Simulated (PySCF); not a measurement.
Electrostatic solvation of a mixed set.

Computed with PySCF at PBE0/pcSseg-1, non-relativistic, each on one gas-phase PBE0-D3(BJ)/def2-SVP geometry that isn't relaxed in the solvent. The solvent is an IEF-PCM continuum (Bondi radii, 1.10 Å for H, scaled by 1.2). Only the electrostatic response of the medium enters.

Task: Order them by E(solvent) − E(gas) in methanol (ε = 32.61), most negative first (kJ/mol).
A. `[OH:1][B:2]([OH:3])[C:4]1=[CH:5][C@@H:6]([F:7])[CH2:8][CH2:9]1` with H–O1–B2–O3 0°, O1–B2–O3–H 177°, C4–C5–C6–F7 -136°, C5–C6–C8–C9 23°, C6–C8–C9–C4 -23°, B2–C4–C9–C8 -168°
B. `[F:1][C@@H:2]1[CH2:3][C@@H:4]1[B:5]1[O:6][CH2:7][CH2:8][O:9]1` with C3–C4–B5–O6 -16°
C. `[CH2:1]=[CH:2][C@@H:3]1[CH2:4][O:5][BH:6][O:7][C@@H:8]1[F:9]` with C1–C2–C3–C4 -112°, C2–C3–C4–O5 -174°, C3–C4–O5–B6 24°, C4–O5–B6–O7 0°, O5–B6–O7–C8 5°
D. `[F:1][C@@H:2]1[CH2:3][O:4][B:5]([CH:6]2[CH2:7][CH2:8]2)[O:9]1` with O4–B5–C6–C7 -143°, F1–C2–C3–O4 -102°, C2–C3–O4–B5 -10°, C3–O4–B5–C6 -178°, B5–C6–C7–C8 -108°
E. `[CH2:1]=[C:2](/[CH:3]=[CH:4]\[F:5])[CH2:6][B:7]([OH:8])[OH:9]` with C1–C2–C3–C4 178°, C1–C2–C6–B7 100°, C2–C6–B7–O8 83°, C6–B7–O8–H 2°, C6–B7–O9–H 178°
F. `[CH3:1][CH2:2][B@@H-:3]1[O:4][C:5]([F:6])=[CH:7][CH:8]=[O+:9]1` with C1–C2–B3–O4 59°

Result: A (-34.6), E (-30.0), B (-26.0), D (-22.4), C (-21.2), F (-20.0).

```
                  SMILES  charge  ΔE (kJ/mol)  polarisation term (kJ/mol)  HOMO shift (eV)  dipole gas (D)  dipole solvent (D)  atoms
   OB(O)C1=C[C@@H](F)CC1       0        -34.6                       -37.8            +0.14            1.25                1.49     17
       C=C(/C=C\F)CB(O)O       0        -30.0                       -32.6            +0.07            1.83                2.33     17
 F[C@@H]1C[C@@H]1B1OCCO1       0        -26.0                       -29.7            +0.04            1.67                2.01     17
    F[C@@H]1COB(C2CC2)O1       0        -22.4                       -25.3            +0.02            1.60                2.04     17
  C=C[C@@H]1COBO[C@@H]1F       0        -21.2                       -23.6            +0.24            2.89                3.57     17
CC[B@@H-]1OC(F)=CC=[O+]1       0        -20.0                       -24.0            +0.06            3.50                4.60     17
```

Over the 6 neutral species the correlation coefficient of ΔE with the squared gas-phase dipole is 0.72. The polarisation term is half the interaction of the solute with the induced surface charges.

Cost: 12 timed runs behind this (PBE0/pcSseg-1 NMR shielding; inputs of 17 atoms) took 21 to 36 s of wall time each (median 28 s), on one thread of Arm Neoverse V1 or Arm Neoverse V2. The hosts were shared, so the times are rough.
